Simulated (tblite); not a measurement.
Compound: C₆H₁₂AsN.
Atom-mapped SMILES: `[NH2:1][CH2:2][C@@H:3]([AsH2:4])[C@H:5]1[C@@H:6]2[CH2:7][C@H:8]12` (hydrogens: H9, H10 on N1; H11, H12 on C2; H13 on C3; H14, H15 on As4; H16 on C5; H17 on C6; H18, H19 on C7; H20 on C8)

Computed with GFN2-xTB (tblite), gas phase: L-BFGS steps from a force-field or distance-geometry start until the largest atomic force falls under 0.01 eV/Å.

The end geometry, which sets the zero of energy:
```
atom  x, y, z in Å
N1     -1.2424   -1.6739    1.3054
C2     -1.7080   -0.3626    0.8951
C3     -0.9382    0.1327   -0.3279
As4    -1.8432    1.7675   -1.0376
C5      0.5116    0.3930   -0.0112
C6      1.4983   -0.7324   -0.0606
C7      2.7158    0.1179   -0.2296
C8      1.5255    0.3135   -1.1132
H9     -1.4362   -2.3578    0.5810
H10    -1.7149   -1.9736    2.1509
H11    -1.5361    0.3261    1.7299
H12    -2.7954   -0.3403    0.6660
H13    -0.9989   -0.6376   -1.1085
H14    -0.6762    2.1810   -1.8842
H15    -1.3371    2.6605    0.0597
H16     0.6533    1.1575    0.7552
H17     1.3593   -1.7909   -0.0517
H18     2.9423    0.8699    0.5192
H19     3.5958   -0.3416   -0.6624
H20     1.4194    0.3018   -2.1786
```

Problem. These geometries come from the run, each turned onto the end geometry. Order them by energy, lowest first.
A.
```
atom  x, y, z in Å
N1     -1.2085   -1.6122    1.3788
C2     -1.7355   -0.3574    0.8776
C3     -0.9443    0.1269   -0.3356
As4    -1.8286    1.7763   -1.0381
C5      0.5051    0.3692   -0.0030
C6      1.4898   -0.7552   -0.0981
C7      2.7094    0.0975   -0.2361
C8      1.5180    0.3324   -1.1082
H9     -1.2648   -2.3294    0.6634
H10    -1.7416   -1.9287    2.1809
H11    -1.6451    0.3812    1.6836
H12    -2.8095   -0.4152    0.5968
H13    -1.0060   -0.6385   -1.1213
H14    -0.6489    2.1981   -1.8646
H15    -1.3273    2.6466    0.0802
H16     0.6462    1.1005    0.7945
H17     1.3519   -1.8136   -0.1334
H18     2.9403    0.8181    0.5413
H19     3.5871   -0.3472   -0.6888
H20     1.4072    0.3613   -2.1730
```
B.
```
atom  x, y, z in Å
N1     -1.2081   -1.6337    1.3747
C2     -1.7558   -0.3990    0.8287
C3     -0.8676    0.1711   -0.2635
As4    -1.8138    1.7045   -1.0927
C5      0.5270    0.5033    0.1590
C6      1.4927   -0.6242    0.0733
C7      2.7629    0.0621   -0.2890
C8      1.5170    0.5185   -0.9702
H9     -1.2663   -2.3775    0.6788
H10    -1.7479   -1.9434    2.1854
H11    -1.8256    0.3186    1.6502
H12    -2.7841   -0.5341    0.4250
H13    -0.7949   -0.5796   -1.0427
H14    -0.6334    2.1437   -1.9010
H15    -1.4276    2.6508   -0.0049
H16     0.5737    1.2470    0.9487
H17     1.2098   -1.6329   -0.2072
H18     3.3894    0.6519    0.3683
H19     3.3927   -0.5382   -0.9162
H20     1.2547    0.3018   -2.0077
```
C.
```
atom  x, y, z in Å
N1     -1.2069   -1.6083    1.3885
C2     -1.7483   -0.3631    0.8829
C3     -0.9375    0.1461   -0.3084
As4    -1.8318    1.7757   -1.0464
C5      0.5169    0.3750    0.0162
C6      1.4956   -0.7570   -0.0945
C7      2.7224    0.0858   -0.2490
C8      1.5177    0.3323   -1.0999
H9     -1.2473   -2.3178    0.6659
H10    -1.7461   -1.9414    2.1794
H11    -1.7110    0.3661    1.6988
H12    -2.8096   -0.4472    0.5654
H13    -0.9912   -0.6071   -1.1054
H14    -0.6459    2.1940   -1.8606
H15    -1.3715    2.7004    0.0420
H16     0.6753    1.0960    0.8165
H17     1.3589   -1.8142   -0.1388
H18     2.9723    0.8034    0.5260
H19     3.5924   -0.3601   -0.7208
H20     1.3903    0.3519   -2.1607
```
D.
```
atom  x, y, z in Å
N1     -1.2079   -1.6120    1.3905
C2     -1.7482   -0.3624    0.8797
C3     -0.9323    0.1575   -0.3087
As4    -1.8375    1.7810   -1.0619
C5      0.5226    0.3861    0.0309
C6      1.4952   -0.7526   -0.0807
C7      2.7267    0.0807   -0.2558
C8      1.5155    0.3395   -1.0917
H9     -1.2524   -2.3209    0.6656
H10    -1.7504   -1.9469    2.1819
H11    -1.7334    0.3631    1.7030
H12    -2.8037   -0.4751    0.5542
H13    -0.9722   -0.6044   -1.1013
H14    -0.6402    2.1875   -1.8734
H15    -1.3869    2.7049    0.0393
H16     0.6951    1.1053    0.8315
H17     1.3433   -1.8116   -0.1229
H18     3.0085    0.7923    0.5141
H19     3.5832   -0.3726   -0.7424
H20     1.3697    0.3714   -2.1548
```
E.
```
atom  x, y, z in Å
N1     -1.2036   -1.6216    1.3826
C2     -1.7553   -0.3793    0.8737
C3     -0.9099    0.1564   -0.2788
As4    -1.8150    1.7651   -1.0700
C5      0.5381    0.4132    0.0728
C6      1.4877   -0.7361   -0.0765
C7      2.7324    0.0677   -0.2758
C8      1.5014    0.3520   -1.0767
H9     -1.2544   -2.3431    0.6690
H10    -1.7513   -1.9383    2.1735
H11    -1.7694    0.3566    1.6865
H12    -2.7986   -0.5041    0.5122
H13    -0.9269   -0.5994   -1.0789
H14    -0.6349    2.1803   -1.8992
H15    -1.4181    2.7071    0.0238
H16     0.7244    1.1392    0.8667
H17     1.3009   -1.7859   -0.0664
H18     3.0695    0.7657    0.4840
H19     3.5484   -0.4184   -0.7953
H20     1.3290    0.4335   -2.1304
```

Solution. A (0.004 eV), C (0.013 eV), D (0.022 eV), E (0.050 eV), B (0.356 eV).

In the order of the answer:

```tsv
step	E above end (eV)	largest force (eV/Å)	rms force component (eV/Å)	rms distance from end (Å)	rms bond change (Å)	bond most changed (Å)
41	0.004	0.02	0.007	0.073	0.000	C2–H11 +0.001
27	0.013	0.09	0.033	0.089	0.002	C5–H16 -0.003
24	0.022	0.19	0.055	0.097	0.003	C3–As4 +0.007
20	0.050	0.20	0.069	0.125	0.003	C3–As4 +0.009
6	0.356	0.71	0.234	0.231	0.017	C6–C8 +0.064
```

What follows is the cost of the whole relaxation. Time: 1.1 s of wall time. Hardware: an Arm Neoverse N1 with one thread, on a shared host.
